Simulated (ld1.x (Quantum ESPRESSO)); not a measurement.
**Cutoff test, lawrencium, PAW**

```json
{"Element": "lawrencium", "Generator": "ld1.x (Quantum ESPRESSO) 7.5", "Type": "PAW", "Functional": "LDA (PZ)", "Relativity": "scalar-relativistic", "Frozen core": "[Xe] 4f14 5d10", "Valence charge": "25", "Reference configuration": "5f14 6s2 6p6 6d0 7s1 7p2", "Partial waves": "6s (bound): rcut 1.85, rcutus 2.05 bohr; 7s (bound): rcut 1.85, rcutus 2.05 bohr; 6p (bound): rcut 1.95, rcutus 2.05 bohr; 7p (bound): rcut 1.95, rcutus 2.05 bohr; 6d (bound, empty): rcut 2.45, rcutus 3.15 bohr; 6d channel at 1.6 Ry: rcut 2.45, rcutus 3.15 bohr; 5f (bound): rcut 1.30, rcutus 1.45 bohr; 5f channel at 2.6 Ry: rcut 1.30, rcutus 1.45 bohr", "Local potential": "all-electron potential smoothed inside 1.90 bohr (lloc = -1)", "Core correction": "Bessel-smoothed model core inside 0.75 bohr", "Augmentation charge": "BESSEL, radius 1.25 bohr"}
```

The pseudo-atom Hamiltonian at the reference potential is diagonalised in spherical Bessel functions j_l(qr) that vanish at 20 bohr, with q² up to the cutoff. All-electron valence levels (Ry): 6s -5.5776, 7s -0.5806, 6p -2.5327, 7p -0.1940, 6d -0.3342, 5f -1.2014.

How do the lowest levels (Ry) of each channel move with the cutoff, and are there ghosts?

```
cutoff (Ry)     s #1     s #2     s #3     p #1     p #2    p #3     d #1     f #1    f #2  Σ f·Δε (mRy)
          8  -5.5270  -0.5239  -0.0484  -2.3766  -0.1706  0.0225  -0.3292   0.0780  0.1759       19053.0
         12  -5.5735  -0.5552  -0.0535  -2.5046  -0.1854  0.0190  -0.3340   0.0778  0.1747       18129.1
         21  -5.5772  -0.5788  -0.0573  -2.5322  -0.1927  0.0172  -0.3342  -0.0427  0.0804       16229.8
         30  -5.5775  -0.5804  -0.0575  -2.5325  -0.1939  0.0169  -0.3342  -0.7965  0.0785        5670.2
         40  -5.5776  -0.5805  -0.0575  -2.5326  -0.1940  0.0169  -0.3342  -1.0788  0.0784        1716.8
         50  -5.5776  -0.5806  -0.0575  -2.5327  -0.1940  0.0169  -0.3342  -1.1730  0.0783         398.5
         70  -5.5776  -0.5806  -0.0575  -2.5327  -0.1940  0.0169  -0.3342  -1.1997  0.0783          24.2
         90  -5.5776  -0.5806  -0.0575  -2.5327  -0.1940  0.0169  -0.3342  -1.2004  0.0783          14.8
        110  -5.5776  -0.5806  -0.0575  -2.5327  -0.1940  0.0169  -0.3342  -1.2012  0.0783           3.0
        160  -5.5776  -0.5806  -0.0575  -2.5327  -0.1940  0.0169  -0.3342  -1.2014  0.0783           0.6
        200  -5.5776  -0.5806  -0.0575  -2.5327  -0.1940  0.0169  -0.3342  -1.2014  0.0783           0.3
        400  -5.5776  -0.5806  -0.0575  -2.5327  -0.1940  0.0169  -0.3342  -1.2014  0.0783           0.0
```

Result: no extra level below or beside the all-electron valence levels (s, p, d, f tested); 10 mRy is reached at 100 Ry and 1 mRy at 160 Ry.

Timing: the run behind this took 3 s on one thread (processor not recorded).
